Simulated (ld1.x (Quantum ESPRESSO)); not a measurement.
# S (Z = 16) TM: all-electron and pseudo phase curves

sulfur (S), norm-conserving Troullier–Martins (Kleinman–Bylander form), made with ld1.x (Quantum ESPRESSO) 7.5 (PBEsol, scalar-relativistic). Core [Ne], reference 3s2 3p4. Waves: 3s (bound): rc 1.15 bohr; 3p (bound): rc 1.55 bohr. Local part: all-electron potential smoothed inside 0.95 bohr (lloc = -1). Core correction: Bessel-smoothed model core inside 1.05 bohr.

The phase is arctan(r·u′/u) with u = r·R(r), unwrapped; energies in Ry, scanned from -3 to 5 Ry. A pole is an energy at which the radial function vanishes at the test radius. The pseudo phase is shifted by a multiple of π to meet the all-electron one at the reference energy, and phase errors are pseudo minus all-electron; the curves can meet again beyond the range given. Levels narrower than the energy grid can be missing from the lists of poles.

```json
{"channel": "s", "radius (bohr)": "1.71", "reference energy (Ry)": "-1.26", "poles, all-electron": "2.23", "poles, pseudo": "-0.80, 2.63", "unbroken range about the reference energy with phases within 0.05 rad": "below -0.9", "phase error 1 Ry above the reference energy (rad)": "-3.102"}
{"channel": "p", "radius (bohr)": "1.71", "reference energy (Ry)": "-0.51", "poles, all-electron": "3.41", "poles, pseudo": "3.07", "unbroken range about the reference energy with phases within 0.05 rad": "below 4.3", "phase error 1 Ry above the reference energy (rad)": "-0.006"}
```

Note: ghost state, extra bound levels that the all-electron valence spectrum of the same l lacks: s at -10.6 eV. A true bound ghost makes a file unfit for plane-wave use.

Phases in the p channel:

| E (Ry) | all-electron | pseudo |
| --- | --- | --- |
| -3.00 | 1.110 | 1.106 |
| -2.52 | 1.037 | 1.034 |
| -2.04 | 0.930 | 0.926 |
| -1.56 | 0.756 | 0.752 |
| -1.08 | 0.453 | 0.451 |
| -0.60 | -0.046 | -0.046 |
| -0.12 | -0.602 | -0.603 |
| 0.36 | -0.978 | -0.983 |
| 0.84 | -1.194 | -1.202 |
| 1.32 | -1.325 | -1.335 |
| 1.80 | -1.411 | -1.425 |
| 2.28 | -1.473 | -1.490 |
| 2.76 | -1.520 | -1.542 |
| 3.24 | -1.559 | -1.586 |
| 3.72 | -1.592 | -1.627 |
| 4.20 | -1.621 | -1.667 |
| 4.68 | -1.649 | -1.710 |

The run behind this took 1.8 s of wall time on one thread (processor not recorded).
